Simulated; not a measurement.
A structure relaxed at PBE-D4/def2-SVP, charge 0, singlet:

```xyz
8

Au    1.407    0.224    0.608
C     2.944   -0.883    1.008
O     3.842   -1.565    1.239
Se   -0.479    1.636    0.133
C    -1.741    0.314   -0.638
H    -1.324   -0.143   -1.553
H    -2.654    0.883   -0.898
H    -1.995   -0.466    0.101
```

Task: Give its formula, name or SMILES and point group.

Result: Au(CO)(SeMe) (C₂H₃AuOSe). Point group Cs (tolerance 0.1 Å).

Task: Summarise the bond lengths by kind (pairs closer than 1.2 times the sum of covalent radii, bridged metal pairs left out).

Result: 1 × Au–C 1.94 Å; 1 × C–O 1.15 Å; 1 × C–Se 1.98 Å; 1 × Au–Se 2.40 Å; 3 × C–H 1.10 to 1.11 Å. The metal has 2 neighbours: C 1.94 Å, Se 2.40 Å.

In the def2 sets Au takes a core potential; there is no spin–orbit coupling.

Run time: the PBE-D4/def2-SVP relaxation behind this (8 atoms in its input) took 15 s on 2 threads of Arm Neoverse V1. The host was shared, so the time is rough. The program was a development build.
